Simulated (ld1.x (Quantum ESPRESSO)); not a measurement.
# Building the RRKJ potential for tin (PBEsol, scalar-relativistic).

ld1.x (Quantum ESPRESSO) 7.5 input, shortened:

```
&input
   title='Sn', zed=50., rel=1, dft='PBESOL', iswitch=3,
   config='[Kr] 4d10 5s2 5p2'
 /
 &inputp
   pseudotype=2, tm=.false., rho0=0.001, lloc=-2, rcloc=1.30,
   nlcc=.true.
 /
3
5S  1  0   2.00   0.00  1.85  1.85  0.0
4P  2  1   6.00   0.00  0.85  0.85  0.0
4D  3  2  10.00   0.00  1.75  1.75  0.0
 &test
   configts(1)='4p6 4d10 5s2 5p2'
 /
```

Occupied shells without a wave of their own: 5p. They enter only through the test configuration that unscreens the potential, and ld1.x also counts them in the model core charge.

Task: Does this generation succeed?

Result: No. ld1.x (Quantum ESPRESSO) 7.5 stopped with "compute_phi: phi has nodes before r_c": the RRKJ expansion in Bessel functions gave a pseudo-wave with a node inside its radius. Before that it printed "This function has    1 nodes for 0 < r <    0.850".

Run time: the calculation behind this lasted 0.13 s of wall time on one thread (processor not recorded).
